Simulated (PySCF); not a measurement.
Compound: C8H8O.
Z-matrix (Å and degrees, GFN2-xTB geometry), rows numbered from 1:
```
C 
C   1  1.4948
C   2  1.3582  1  119.06
C   3  1.4159  2  131.16  1   179.99
C   4  1.3585  3  128.78  2     0.12
C   5  1.4161  4  127.62  3    -0.04
C   6  1.3523  5  129.27  4    -0.10
C   7  1.4554  6  132.24  5     0.07
O   8  1.2278  2  119.18  1    -0.15
H   1  1.0897  2  109.33  3  -122.12
H   1  1.0863  2  112.19  3    -0.08
H   1  1.0898  2  109.36  3   121.99
H   3  1.0855  2  115.29  1     0.03
H   4  1.0834  3  114.64  2  -179.91
H   5  1.0826  4  117.04  3   179.97
H   6  1.0843  5  114.46  4   179.95
H   7  1.0846  6  117.01  5  -179.95
```

NICS = −σ at a ghost point: NICS(0) at the centroid of the ring atoms, NICS(1) 1 Å to either side along the normal of their mean plane, zz for the tensor component along that normal. Level: GIAO PBE0/pcSseg-1 (PySCF, non-relativistic, gas phase) on the GFN2-xTB geometry, one conformer.

Ring bond lengths (Å), with Mayer bond orders in brackets: C2–C3 1.358 (1.61), C3–C4 1.416 (1.28), C4–C5 1.358 (1.63), C5–C6 1.416 (1.25), C6–C7 1.352 (1.65), C7–C8 1.455 (1.15), C8–C2 1.475 (0.99).

Problem. What do the NICS probes read (ppm)?

Solution. 
```csv
ring,type,NICS(0),"NICS(1), two faces","NICS(1)zz, two faces",rms pucker (Å),"centre to ring atoms, mean (Å)"
C2–C3–C4–C5–C6–C7–C8,7-membered carbocycle; bonds drawn aromatic by RDKit's count,0.2,-4.1 / -4.1,-8.9 / -8.9,0.00,1.62
```

Problem. What do they say, and how far can they be read as aromaticity?

Solution. 
- C2–C3–C4–C5–C6–C7–C8: mean NICS(1)zz -8.9 ppm, shielded. That is too small in size for a clear verdict by the NICS criterion.

Problem. And the bond-length index? Use HOMA with the parameters of Krygowski (1993).

Solution. 
- C2–C3–C4–C5–C6–C7–C8: HOMA 0.39 = 1 − EN − GEO, with mean bond length 1.404 Å, EN = α(Ropt − mean)² = 0.070 and GEO = α × variance = 0.544.

Timing: the PBE0/pcSseg-1 NMR shielding run behind this (17 atoms in its input) took 28 s (wall time) on one thread (processor not recorded).
